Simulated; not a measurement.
Computed with an electronic-structure code.

A structure relaxed at PBE0-D4/def2-TZVP, charge 0, multiplicity 1:

| atom | x (Å) | y (Å) | z (Å) |
| --- | --- | --- | --- |
| C1 | -1.201 | 0.867 | -1.476 |
| Hf2 | 0.127 | 0.151 | 0.172 |
| C3 | 0.390 | -2.051 | -0.099 |
| N4 | -0.837 | 0.457 | 1.937 |
| N5 | 1.916 | 1.117 | 0.153 |
| H6 | -1.264 | 1.961 | -1.525 |
| H7 | -0.829 | 0.521 | -2.450 |
| H8 | -2.228 | 0.495 | -1.373 |
| H9 | -0.539 | -2.606 | 0.086 |
| H10 | 1.148 | -2.474 | 0.571 |
| H11 | 0.703 | -2.280 | -1.127 |
| H12 | -1.745 | 0.065 | 2.155 |
| H13 | -0.526 | 1.000 | 2.729 |
| H14 | 2.080 | 2.054 | -0.192 |
| H15 | 2.804 | 0.724 | 0.439 |

**Question.** Give its formula and SMILES.

**Answer.** C2H10HfN2, `[CH3][Hf]([CH3])([NH2])[NH2]`.

**Question.** Point group (tolerance 0.08 Å, 0.16 Å for H)?

**Answer.** Cs.

**Question.** Summarise the bond lengths by kind.

**Answer.** 2 × C–Hf 2.234 Å; 6 × C–H 1.097 to 1.098 Å; 2 × Hf–N 2.034 Å; 4 × H–N 1.010 to 1.012 Å.

Wall times of runs on this molecule (15 atoms): PBE0-D4/def2-TZVP relaxation, 33 s; PBE0-D4/def2-TZVP vibrational analysis, 2.6 min. They ran on 4 threads of Intel Xeon 6975P-C. The hosts were shared with other jobs. The program was a development build.
